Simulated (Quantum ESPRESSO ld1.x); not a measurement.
Problem. The aim is neutral mendelevium in [Rn] 5f13 7s2. This ld1.x (Quantum ESPRESSO 7.5) run was made with `OMP_NUM_THREADS=1 ld1.x < ld1.in > ld1.out`. Can the result be used? Name any fault.

```
 &input
    zed=101.0,
    iswitch=1,
    rel=1,
    dft='PBESOL',
    config='[Rn] 5f13 7s2 7d-1',
    verbosity='high',
    prefix='ld1',
    max_out_wfc=37,
    file_charge='ld1.rho',
 /
```

Output (excerpt):

```
     Program LD1 v.7.5 starts

     --------------------------- All-electron run ----------------------------

     scalar relativistic calculation

     atomic number is101.00
     dft =PBESOL   lsd =0 sic =0 latt =0  beta=0.20 tr2=1.0E-14
     Exchange-correlation= PBESOL
                           (   1   4  10   8   0   0   0)
     mesh =2153 r(mesh) =  99.57185 a.u. xmin = -8.00 dx = 0.00800
     1 Ry =  13.60569312 eV, c = 137.03599908

     n l     nl                  e(Ry)          e(Ha)          e(eV)
     1 0     1S 1( 2.00)  -10778.330221539   -5389.165110769-146646.6533725
     2 0     2S 1( 2.00)   -2091.161902194   -1045.580951097 -28451.7071117
     2 1     2P 1( 6.00)   -1667.788329895    -833.894164947 -22691.4162107
     3 0     3S 1( 2.00)    -542.978063413    -271.489031707  -7387.5929033
     3 1     3P 1( 6.00)    -428.090549423    -214.045274712  -5824.4686443
     4 0     4S 1( 2.00)    -145.381370444     -72.690685222  -1978.0143121
     4 1     4P 1( 6.00)    -108.072050108     -54.036025054  -1470.3951489
     3 2     3D 1(10.00)    -343.628708505    -171.814354252  -4675.3067562
     5 0     5S 1( 2.00)     -33.466775513     -16.733387757   -455.3386774
     5 1     5P 1( 6.00)     -21.467756518     -10.733878259   -292.0837072
     4 2     4D 1(10.00)     -75.894546052     -37.947273026  -1032.5979033
     6 0     6S 1( 2.00)      -4.564894973      -2.282447486    -62.1085601
     5 2     5D 1(10.00)     -10.395771127      -5.197885564   -141.4416717
     4 3     4F 1(14.00)     -43.551596017     -21.775798008   -592.5496504
     6 1     6P 1( 6.00)      -1.861388323      -0.930694161    -25.3254783
     5 3     5F 1(13.00)      -0.397774817      -0.198887408     -5.4120021
     7 0     7S 1( 2.00)      -0.302480021      -0.151240011     -4.1154503

     final scf error:  6.3E-15 reached in  38 iterations

     Etot =  -71291.524425 Ry,  -35645.762213 Ha, -969970.603599 eV

     Ekin =   88155.129386 Ry,   44077.564693 Ha, 1199411.637646 eV
     Encl = -184512.796467 Ry,  -92256.398233 Ha,-2510424.485990 eV
     Eh   =   26172.879726 Ry,   13086.439863 Ha,  356100.169699 eV
     Exc  =   -1106.737071 Ry,    -553.368535 Ha,  -15057.924954 eV
```

Solution. Yes, it can be used (harmless). The line at issue: config='[Rn] 5f13 7s2 7d-1'. A negative occupation marks a state as unused; the result equals that of the sound run.

Two timed runs behind this took 1.9 s of wall time each, on one thread (processor not recorded).
